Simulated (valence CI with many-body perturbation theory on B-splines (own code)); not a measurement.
# Bh¹⁰²⁺: calculated level list

Method: relativistic CI+MBPT: three valence electrons over a frozen Dirac-Fock core [He], a basis of 11 s, 11 p, 9 d, 7 f, 5 g, 2 h, 1 i functions for each j, with the one-electron correlation potential Σ1, the two-electron term Σ2, the three-electron term Σ3, Breit, model QED; selected CI, second order for the rest (own B-spline code, finite nucleus).

No measured spectrum was set against this ion. As an estimate, large intervals hold to a few tenths of a per cent, small ones and those within an open d or f shell to about a per cent.

Levels 46 to 90 of 96, with energies above the lowest level, (2s^2 2p1/2) J=1/2. "Leading %" is the weight of the configuration and term that name the level; weights of strongly mixed levels are sums over their largest components and can fall short. In the jj column 3d3/2^4 stands for four electrons in 3d with j = 3/2. Lifetimes count E1, E2, E3, M1 and M2 decay at the calculated energies, and are blank where another channel may lead or the interval is too uncertain; long ones can be off by a factor of two.

| No. | Configuration | Term | J | E (eV) | Leading % | Second component | Lifetime | Leading jj |
| --- | --- | --- | --- | --- | --- | --- | --- | --- |
| 46 | 2s2p3s | ⁴P° | 5/2 | 36346 | 100 |  | 736 as | 2s 2p3/2 3s (100 %) |
| 47 | 2s2p3s | ²P° | 3/2 | 36398 | 73 | 27 % 2s2p3s ⁴P° | 407 as | 2s 2p3/2 3s (100 %) |
| 48 | 2s2p3p | ²D | 5/2 | 36511 | 44 | 38 % 2s2p3p ⁴D | 339 as | 2s 2p3/2 3p1/2 (99 %) |
| 49 | 2s2p3s | ²P° | 1/2 | 36516 | 85 | 10 % 2s2p3s ⁴P° | 334 as | 2s 2p3/2 3s (94 %) |
| 50 | 2s2p3p | ⁴P | 3/2 | 36518 | 45 | 28 % 2s2p3p ⁴S | 842 as | 2s 2p3/2 3p1/2 (100 %) |
| 51 | 2s2p3s | ²P° | 3/2 | 36536 | 83 | 17 % 2s2p3s ⁴P° | 535 as | 2s 2p3/2 3s (100 %) |
| 52 | 2s2p4s | ⁴P° | 1/2 | 36537 | 77 | 16 % 2s2p4s ²P° | 667 as | 2s 2p1/2 4s (95 %) |
| 53 | 2s2p4s | ⁴P° | 3/2 | 36573 | 56 | 44 % 2s2p4s ²P° | 715 as | 2s 2p1/2 4s (100 %) |
| 54 | 2s2p4p | ⁴D | 1/2 | 36585 | 68 | 21 % 2s2p4p ²P | 745 as | 2s 2p1/2 4p1/2 (100 %) |
| 55 | 2s2p4s | ²P° | 1/2 | 36590 | 91 | 9 % 2s2p4s ⁴P° | 808 as | 2s 2p1/2 4s (100 %) |
| 56 | 2s2p4p | ⁴D | 3/2 | 36621 | 38 | 36 % 2s2p4p ²D | 517 as | 2s 2p1/2 4p1/2 (100 %) |
| 57 | 2s2p4p | ⁴P | 1/2 | 36648 | 42 | 31 % 2s2p4p ²S | 769 as | 2s 2p1/2 4p1/2 (100 %) |
| 58 | 2s2p3p | ²P | 1/2 | 36668 | 45 | 22 % 2s2p3p ²S | 281 as | 2s 2p3/2 3p1/2 (98 %) |
| 59 | 2s2p3p | ²D | 3/2 | 36668 | 60 | 19 % 2s2p3p ²P | 393 as | 2s 2p3/2 3p1/2 (99 %) |
| 60 | 2p²3s | ⁴P | 3/2 | 36856 | 88 | 8 % 2p²3s ²P | 639 as | 2p1/2 2p3/2 3s (100 %) |
| 61 | 2p²3s | ²D | 5/2 | 36867 | 66 | 34 % 2p²3s ⁴P | 589 as | 2p1/2 2p3/2 3s (99 %) |
| 62 | 2p²3s | ²P | 1/2 | 36874 | 65 | 33 % 2p²3s ⁴P | 354 as | 2p1/2 2p3/2 3s (98 %) |
| 63 | 2p²3s | ²D | 3/2 | 36882 | 63 | 36 % 2p²3s ²P | 367 as | 2p1/2 2p3/2 3s (99 %) |
| 64 | 2p²3p | ⁴P° | 1/2 | 36955 | 50 | 28 % 2p²3p ⁴D° | 199 as | 2p1/2 2p3/2 3p1/2 (100 %) |
| 65 | 2p²3p | ⁴D° | 3/2 | 36957 | 52 | 24 % 2p²3p ²D° | 198 as | 2p1/2 2p3/2 3p1/2 (100 %) |
| 66 | 2p²3p | ²F° | 5/2 | 36962 | 51 | 30 % 2p²3p ²D° | 197 as | 2p1/2 2p3/2 3p1/2 (100 %) |
| 67 | 2p²3p | ²P° | 3/2 | 37077 | 44 | 22 % 2p²3p ²D° | 199 as | 2p1/2 2p3/2 3p1/2 (99 %) |
| 68 | 2p²4s | ⁴P | 1/2 | 37102 | 44 | 32 % 2p²4s ²S | 826 as | 2p1/2^2 4s (98 %) |
| 69 | 2p²4p | ²P° | 1/2 | 37146 | 48 | 37 % 2p²4p ⁴D° | 396 as | 2p1/2^2 4p1/2 (98 %) |
| 70 | 2s²4p | ²P° | 3/2 | 37365 | 98 |  | 4.25 fs | 2s^2 4p3/2 (98 %) |
| 71 | 2s²4d | ²D | 3/2 | 37398 | 98 |  | 252 as | 2s^2 4d3/2 (98 %) |
| 72 | 2s²4d | ²D | 5/2 | 37641 | 98 |  | 313 as | 2s^2 4d5/2 (98 %) |
| 73 | 2s²4f | ²F° | 5/2 | 37655 | 98 |  | 583 as | 2s^2 4f5/2 (98 %) |
| 74 | 2s2p4p | ⁴P | 3/2 | 37679 | 31 | 26 % 2s2p4p ⁴D | 1.93 fs | 2s 2p1/2 4p3/2 (100 %) |
| 75 | 2s2p4d | ⁴F° | 3/2 | 37707 | 56 | 16 % 2s2p4d ²D° | 500 as | 2s 2p1/2 4d3/2 (100 %) |
| 76 | 2s2p4p | ²D | 5/2 | 37719 | 44 | 39 % 2s2p4p ⁴D | 4.06 fs | 2s 2p1/2 4p3/2 (99 %) |
| 77 | 2s2p4p | ²D | 3/2 | 37720 | 40 | 27 % 2s2p4p ²P | 1.13 fs | 2s 2p1/2 4p3/2 (100 %) |
| 78 | 2s2p4p | ²P | 1/2 | 37722 | 45 | 22 % 2s2p4p ²S | 823 as | 2s 2p1/2 4p3/2 (100 %) |
| 79 | 2s2p4d | ²F° | 5/2 | 37744 | 39 | 35 % 2s2p4d ⁴F° | 969 as | 2s 2p1/2 4d3/2 (100 %) |
| 80 | 2s2p4d | ²D° | 3/2 | 37752 | 28 | 22 % 2s2p4d ²P° | 249 as | 2s 2p1/2 4d3/2 (100 %) |
| 81 | 2s2p4d | ⁴D° | 1/2 | 37755 | 51 | 44 % 2s2p4d ²P° | 204 as | 2s 2p1/2 4d3/2 (100 %) |
| 82 | 2s²4f | ²F° | 7/2 | 37767 | 98 |  | 623 as | 2s^2 4f7/2 (98 %) |
| 83 | 2s2p4d | ⁴D° | 5/2 | 37952 | 28 | 25 % 2s2p4d ⁴P° | 317 as | 2s 2p1/2 4d5/2 (100 %) |
| 84 | 2s2p4f | ⁴G | 5/2 | 37963 | 42 | 19 % 2s2p4f ⁴F | 587 as | 2s 2p1/2 4f5/2 (100 %) |
| 85 | 2s2p4d | ²F° | 7/2 | 37990 | 44 | 34 % 2s2p4d ⁴F° | 323 as | 2s 2p1/2 4d5/2 (100 %) |
| 86 | 2s2p4d | ²F° | 5/2 | 37995 | 36 | 30 % 2s2p4d ²D° | 315 as | 2s 2p1/2 4d5/2 (100 %) |
| 87 | 2s2p4d | ²P° | 3/2 | 37998 | 40 | 29 % 2s2p4d ²D° | 312 as | 2s 2p1/2 4d5/2 (100 %) |
| 88 | 2s2p4f | ²G | 7/2 | 38002 | 42 | 31 % 2s2p4f ⁴G | 599 as | 2s 2p1/2 4f5/2 (100 %) |
| 89 | 2s2p4f | ⁴G | 5/2 | 38004 | 32 | 31 % 2s2p4f ²F | 582 as | 2s 2p1/2 4f5/2 (100 %) |
| 90 | 2s2p4f | ⁴F | 3/2 | 38006 | 45 | 44 % 2s2p4f ²D | 572 as | 2s 2p1/2 4f5/2 (100 %) |

The calculation behind this needed 2 min of wall time on one thread of Arm Neoverse V1. The host was shared, so the time is rough.
